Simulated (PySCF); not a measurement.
# A survey of $^{19}$F NMR shifts

Theory: PBE0/pcSseg-1 with gauge-including orbitals, GFN2-xTB structure, in PySCF (equivalent nuclei averaged, no relativistic terms, no solvent, one conformer).

Shieldings were converted by a linear fit to measured shifts: $^{19}$F (scatter 6.0 ppm rms, 7.0 ppm with the 5 outliers that the fit left out vs CFCl3, solution or neat liquid, with a term for F on sp3 carbon). Occasional misses reach two or three times the rms, and more in compound classes unlike the fitted ones.

Problem. Give the $^{19}$F shifts of `C=C1O[SiH2][C@@H](C(F)F)O1`, `O=CO[C@@]1(F)[SiH2]C[C@@H]1F`, `O=CO[C@@]1(F)[SiH2]C[C@H]1F`, `O=C[C@@]1(F)CO[SiH2][C@@H]1F`, `FCO[C@H]1C=C(F)[SiH2]O1`.

Solution. 
```
                                                     compound                    environment  δ (ppm)
[CH2:1]=[C:2]1[O:3][SiH2:4][C@@H:5]([CH:6]([F:7])[F:8])[O:9]1    F7: fluorine of a CF2 group   -118.1
[CH2:1]=[C:2]1[O:3][SiH2:4][C@@H:5]([CH:6]([F:7])[F:8])[O:9]1    F8: fluorine of a CF2 group   -124.0
[O:1]=[CH:2][O:3][C@@:4]1([F:5])[SiH2:6][CH2:7][C@@H:8]1[F:9]  F5: fluorine on an sp3 carbon   -152.6
[O:1]=[CH:2][O:3][C@@:4]1([F:5])[SiH2:6][CH2:7][C@@H:8]1[F:9]  F9: fluorine on an sp3 carbon   -174.0
 [O:1]=[CH:2][O:3][C@@:4]1([F:5])[SiH2:6][CH2:7][C@H:8]1[F:9]  F5: fluorine on an sp3 carbon   -141.1
 [O:1]=[CH:2][O:3][C@@:4]1([F:5])[SiH2:6][CH2:7][C@H:8]1[F:9]  F9: fluorine on an sp3 carbon   -184.6
[O:1]=[CH:2][C@@:3]1([F:4])[CH2:5][O:6][SiH2:7][C@@H:8]1[F:9]  F4: fluorine on an sp3 carbon   -198.5
[O:1]=[CH:2][C@@:3]1([F:4])[CH2:5][O:6][SiH2:7][C@@H:8]1[F:9]  F9: fluorine on an sp3 carbon   -237.5
   [F:1][CH2:2][O:3][C@H:4]1[CH:5]=[C:6]([F:7])[SiH2:8][O:9]1           F7: vinylic fluorine   -126.2
   [F:1][CH2:2][O:3][C@H:4]1[CH:5]=[C:6]([F:7])[SiH2:8][O:9]1  F1: fluorine on an sp3 carbon   -164.1
```

Problem. Order these by $^{19}$F shift, lowest first.
A. CSC(C)(C)[SiH2]CF
B. O=C/C(=C/O[SiH3])C(F)F
C. FC(F)C1=CO[SiH2]CO1

Solution. A (-269.2 ppm, fluorine on an sp3 carbon), B (-116.0 ppm, fluorine of a CF2 group), C (-106.1 ppm, fluorine of a CF2 group).

Cost: 8 timed runs behind this (PBE0/pcSseg-1 NMR shielding; inputs of 15 to 21 atoms) took 40 to 77 s of wall time each (median 64 s), on one thread of Arm Neoverse N1 or Arm Neoverse V1. The hosts were shared, so the times are rough.
